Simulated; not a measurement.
Compare A (`BB1CC1`) with its isomer B (`BC(B)=C`).

Calculated with an electronic-structure code (gas phase, PBE0-D4/def2-TZVP geometries, no zero-point term in ΔE). CCSD(T)/CBS adds triple-zeta CCSD(T) − MP2 to the extrapolated MP2 energy (def2 sets, frozen cores). DFT in def2-TZVPP.

(1) Which is lower in electronic energy at CCSD(T)/CBS, and by how much? (An estimate is asked.)

(2) Give E(B) − E(A) in kcal/mol with B2PLYP, ωB97M-V, MP2/def2-TZVPP, HF/def2-TZVPP, LDA (SPW92), r2SCAN-D4, BLYP-D4. (Estimate.)

(3) Does the order hold for the free energy at 298.15 K (harmonic terms from PBE0-D4)? (Best estimate.)

Largest T1 diagnostic: 0.014.

Results:

(1) Computed: B, by 9.4 kcal/mol.

(2) The calculation gave: B2PLYP -9.1, ωB97M-V -6.5, MP2/def2-TZVPP -9.4, HF/def2-TZVPP -17.9, LDA (SPW92) 6.0, r2SCAN-D4 -1.1, BLYP-D4 -7.8. The order is the other way round with LDA (SPW92).

(3) The calculation gave: Yes: G(B) − G(A) = -11.2 kcal/mol.

From PBE to PBE0 (25 % exact exchange), in def2-TZVPP and without D4, E(B) − E(A) moves by −1.9 kcal/mol. At CCSD(T), def2-SVP lies −1.2 kcal/mol from the extrapolated value and def2-TZVPP −0.8 kcal/mol.

Wall times of runs on species here (10 atoms): BLYP-D4/def2-TZVPP single point (2 runs), 1.4 to 2 s each; PBE0-D4/def2-TZVP vibrational analysis (2 runs), 78 s to 1.7 min each. They ran on 2 threads of AMD EPYC 7B13 or AMD EPYC 9B14. The hosts were shared, so the times are rough. The program was a development build.
